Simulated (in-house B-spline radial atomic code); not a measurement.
LC-wPBE excitations of Th V (Th4+)

Method: LC-wPBE. Computed with an all-electron radial atomic-structure program (B-spline basis): linear response of the closed shell [Xe] 4f14 5d10 6s2 6p6 with the functional's adiabatic kernel; scalar-relativistic (spin-free one-electron X2C), finite nucleus, no spin-orbit coupling, no double excitations, S, P, D and F terms only; shells from n = 4 respond. Only terms of natural parity with L up to 3 were computed.

Spin-orbit coupling is strong here, so these LS terms don't match observed levels.

Command:
```bash
python run_td.py task.json out
```
Settings (radii: box in bohr, nucleus in fm):
```
Z                        90
electrons                86
configuration            [Xe] 4f14 5d10 6s2 6p6
hamiltonian              x2c
method                   lc_wpbe
box_radius               19.1
rms_radius               5.7848
intervals                70
```

Run time, properties included: 3.5 s on 1 thread of Intel(R) Xeon(R) 6975P-C (Granite Rapids) (shared host).

The lowest states, in the order of their Tamm-Dancoff energies; the method's threshold (minus the highest occupied level) is 59.81 eV. Labels give the largest channel, * marks a mixed state, and oscillator strengths are full-response dipole values. Semilocal kernels can invert the small singlet-triplet splittings of Rydberg terms. Energies in eV:

```
     state  full response  Tamm-Dancoff  oscillator strength
6p → 5f 3D         18.355        18.418                    -
6p → 5f 1D         21.616        21.843                    -
6p → 6d 3P         22.453        22.529                    -
6p → 6d 3F              ?             ?                    -
6p → 6d 1F         24.220        24.246                    -
6p → 7s 3P         26.403        26.415                    -
6p → 7s 1P         26.692        26.769                0.015
6p → 6d 1P         28.293        28.955                 6.74
6p → 7p 3S          32.49         32.50                    -
6p → 7p 3D              ?             ?                    -
```

Question: Where does 6p → 7p 3D lie?

Answer: At 32.99 eV in full response, 33.00 eV in Tamm-Dancoff.

Question: Where does 6p → 6d 3F lie?

Answer: At 22.760 eV in full response, 22.867 eV in Tamm-Dancoff.

Question: How large is the singlet-triplet splitting of 6p → 5f (D terms) in Tamm-Dancoff?

Answer: 3.43 eV, from the unrounded values.

Question: What polarisabilities and dispersion coefficient does the method give?

Answer: Dipole 7.597 bohr³, quadrupole 28.07 bohr⁵, C6 54.24 hartree·bohr⁶ for two such species.
